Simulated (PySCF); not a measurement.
Compound: C₅H₉NO.
Atom-mapped SMILES: `[CH3:1][N:2]([CH3:3])/[CH:4]=[CH:5]/[CH:6]=[O:7]` (hydrogens: H8, H9, H10 on C1; H11, H12, H13 on C3; H14 on C4; H15 on C5; H16 on C6)

Theory: core-valence-separated Tamm–Dancoff BHandHLYP/aug-pcX-1 (pcseg-1 on H) in PySCF, non-relativistic, gas phase, PBE0-D3(BJ)/def2-SVP geometry. No empirical shift is added; at this level the pattern usually sits a few eV under experiment.

Task: What does the N 1s absorption edge look like?

Result: 
```
E (eV)       f  core hole on                 main final orbital
399.67  0.0249            N2                        LUMO (84 %)
401.96  0.0007            N2                      LUMO+1 (82 %)
402.43  0.0256            N2  LUMO+2/LUMO+6 (2 roots, f summed)
403.00  0.0051            N2                      LUMO+5 (37 %)
403.05  0.0020            N2         LUMO+4 (2 roots, f summed)
```

The first line with a tenth or more of the strongest one's intensity is at 399.67 eV (f = 0.025), with the hole on N2 (enamine nitrogen). The strongest listed is at 402.43 eV (f = 0.026, sum of 2; N2).

Task: List the carbon K-edge absorption lines.

Result: 
```json
{"E (eV)": "283.06", "f": "0.0175", "core hole on": "C5", "main final orbital": "LUMO (84 %)", "polarisation": "normal to the local trigonal plane"}
{"E (eV)": "283.31", "f": "0.0605", "core hole on": "C4", "main final orbital": "LUMO (74 %)", "polarisation": "normal to the local trigonal plane"}
{"E (eV)": "283.37", "f": "0.0845", "core hole on": "C6", "main final orbital": "LUMO (65 %)", "polarisation": "normal to the local trigonal plane"}
{"E (eV)": "285.29", "f": "0.0163", "core hole on": "C5", "main final orbital": "LUMO+2 (38 %)", "polarisation": "in the local trigonal plane"}
{"E (eV)": "285.37", "f": "0.0391", "core hole on": "C5", "main final orbital": "LUMO+17 (35 %)", "polarisation": "normal to the local trigonal plane"}
{"E (eV)": "286.16", "f": "0.0009", "core hole on": "C5", "main final orbital": "LUMO+1 (57 %)", "polarisation": "–"}
{"E (eV)": "286.48", "f": "0.0266", "core hole on": "C1/C3", "main final orbital": "LUMO+1 (2 roots, f summed)", "polarisation": "–"}
{"E (eV)": "286.69", "f": "0.0000", "core hole on": "C5", "main final orbital": "LUMO+3 (39 %)", "polarisation": "–"}
{"E (eV)": "286.74", "f": "0.0085", "core hole on": "C1", "main final orbital": "LUMO (79 %)", "polarisation": "–"}
{"E (eV)": "286.80", "f": "0.0001", "core hole on": "C5", "main final orbital": "LUMO+4 (54 %)", "polarisation": "–"}
{"E (eV)": "286.84", "f": "0.0126", "core hole on": "C3", "main final orbital": "LUMO (76 %)", "polarisation": "–"}
{"E (eV)": "286.89", "f": "0.0012", "core hole on": "C5", "main final orbital": "LUMO+2 (36 %)", "polarisation": "in the local trigonal plane"}
{"E (eV)": "287.09", "f": "0.0297", "core hole on": "C1", "main final orbital": "spread", "polarisation": "–"}
{"E (eV)": "287.21", "f": "0.0376", "core hole on": "C3", "main final orbital": "LUMO+5 (35 %)", "polarisation": "–"}
{"E (eV)": "287.26", "f": "0.0013", "core hole on": "C5", "main final orbital": "LUMO+6 (49 %)", "polarisation": "in the local trigonal plane"}
{"E (eV)": "287.35", "f": "0.0014", "core hole on": "C5", "main final orbital": "LUMO+7 (78 %)", "polarisation": "in the local trigonal plane"}
{"E (eV)": "287.47", "f": "0.0135", "core hole on": "C3", "main final orbital": "spread", "polarisation": "–"}
{"E (eV)": "287.53", "f": "0.0594", "core hole on": "C1/C3", "main final orbital": "LUMO+4 (2 roots, f summed)", "polarisation": "–"}
{"E (eV)": "287.54", "f": "0.0181", "core hole on": "C4", "main final orbital": "LUMO+5 (43 %)", "polarisation": "in the local trigonal plane"}
{"E (eV)": "287.58", "f": "0.0216", "core hole on": "C1", "main final orbital": "spread", "polarisation": "–"}
{"E (eV)": "287.59", "f": "0.0024", "core hole on": "C5", "main final orbital": "spread", "polarisation": "mixed"}
```

The first line with a tenth or more of the strongest one's intensity is at 283.06 eV (f = 0.018), with the hole on C5 (alkene CH carbon), polarised normal to the local trigonal plane. The strongest listed is at 283.37 eV (f = 0.085; C6, 1s→π*).

Task: Give energies, oscillator strengths and core holes at the O K edge.

Result: 
| E (eV) | f | core hole on | main final orbital | polarisation |
| --- | --- | --- | --- | --- |
| 528.48 | 0.0426 | O7 | LUMO (69 %) | normal to the local trigonal plane |
| 533.08 | 0.0009 | O7 | LUMO+3 (33 %) | – |
| 533.34 | 0.0000 | O7 | LUMO+2 (45 %) | – |
| 533.53 | 0.0006 | O7 | LUMO+1 (64 %) | – |
| 533.76 | 0.0037 | O7 | spread | normal to the local trigonal plane |
| 534.04 | 0.0004 | O7 | LUMO+2 (39 %) | – |
| 534.28 | 0.0024 | O7 | spread | in the local trigonal plane |

The first line with a tenth or more of the strongest one's intensity is at 528.48 eV (f = 0.043), with the hole on O7 (aldehyde oxygen), polarised normal to the local trigonal plane: a 1s→π* resonance. It is also the strongest listed.

Roots within 0.03 eV whose holes lie on the same, on equivalent or on shared atoms are summed into one line, and the highest roots are left out, as the search may have cut off their partners. Final orbitals are the ground state's empty Kohn–Sham orbitals. A dash: too weak, shared between unlike atoms, or no plane or axis to refer to.

Task: What is the summed oscillator strength of the listed N K lines, and their intensity-weighted mean energy?

Result: Σf = 0.058 over 5 lines from 399.67 to 403.05 eV; the weighted mean is 401.31 eV. The strongest line holds 44 % of the sum.

Only the lowest roots of each edge were sought.

Rough CPU time on one thread of a shared machine: about 90 s.

Conformer computed: `[CH3:1][N:2]([CH3:3])/[CH:4]=[CH:5]/[CH:6]=[O:7]`: C1–N2–C4–C5 -2°, C4–C5–C6–O7 0°.

One conformer stands for the species.

Run time: the PySCF run behind this (16 atoms in its input) took 94 s on one thread (processor not recorded).
